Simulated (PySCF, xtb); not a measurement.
CH4ClFOSi, SMILES CO[SiH](F)Cl.

GFN2-xTB (xtb) at its own geometry gives an orbital gap of 7.21 eV and a dipole moment of 3.17 D.

Geometry: B3LYP-D3(BJ)/def2-SVP. This is a generated structure with no PubChem entry under its InChIKey; it may be hypothetical. The values are those of a single conformer.

Question: What does CAM-B3LYP/def2-TZVP run with PySCF give? (The exact figures need the calculation; the answer reports its results.)

Answer: gap 12.09 eV (levels -10.45 and 1.64 eV), dipole 2.35 D.
